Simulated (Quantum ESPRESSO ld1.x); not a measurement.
Species: Fr86+. Configuration: 1s1 (the NIST ground configuration). All-electron calculation, non-relativistic Kohn-Sham, LDA (Slater exchange, VWN5 correlation), spin-unpolarised, spherical densities, point nucleus; relativity is left out, which matters for an element this heavy; without spin polarisation the odd electron is poorly described. Program: ld1.x of Quantum ESPRESSO 7.5.

Normalised radial functions P(r) = r R(r), r in bohr:

```
   r/bohr * 1s (the largest magnitude, 6.85, reaches the edge; | marks zero)
0.0007217 |        *
0.0007818 |         *
0.0008402 |         *
0.0009101 |          *
0.0009781 |           *
  0.00106 |            *
 0.001139 |            *
 0.001233 |             *
 0.001326 |              *
 0.001436 |               *
 0.001543 |                 *
 0.001658 |                  *
 0.001797 |                   *
 0.001931 |                    *
 0.002091 |                      *
 0.002248 |                       *
 0.002435 |                         *
 0.002617 |                          *
 0.002834 |                            *
 0.003046 |                             *
   0.0033 |                               *
 0.003546 |                                 *
 0.003841 |                                   *
 0.004128 |                                    *
 0.004436 |                                      *
 0.004806 |                                        *
 0.005165 |                                          *
 0.005595 |                                            *
 0.006013 |                                             *
 0.006513 |                                               *
    0.007 |                                                 *
 0.007583 |                                                  *
 0.008149 |                                                   *
 0.008827 |                                                    *
 0.009486 |                                                     *
  0.01019 |                                                      *
  0.01104 |                                                      *
  0.01187 |                                                      *
  0.01286 |                                                      *
  0.01382 |                                                     *
  0.01497 |                                                    *
  0.01608 |                                                   *
  0.01742 |                                                 *
  0.01872 |                                               *
  0.02028 |                                            *
   0.0218 |                                          *
  0.02361 |                                      *
  0.02538 |                                   *
  0.02727 |                                *
  0.02954 |                            *
  0.03175 |                         *
  0.03439 |                      *
  0.03696 |                  *
  0.04004 |               *
  0.04303 |            *
  0.04661 |          *
  0.05009 |       *
  0.05426 |     *
  0.05831 |    *
  0.06317 |  *
  0.06789 | *
```

1s: eigenvalue -102179 eV, 0 radial nodes, <r> = 0.0173 bohr, 90 % of the charge inside 0.0306 bohr.

The run behind this took 0.92 s of wall time on one thread (processor not recorded).
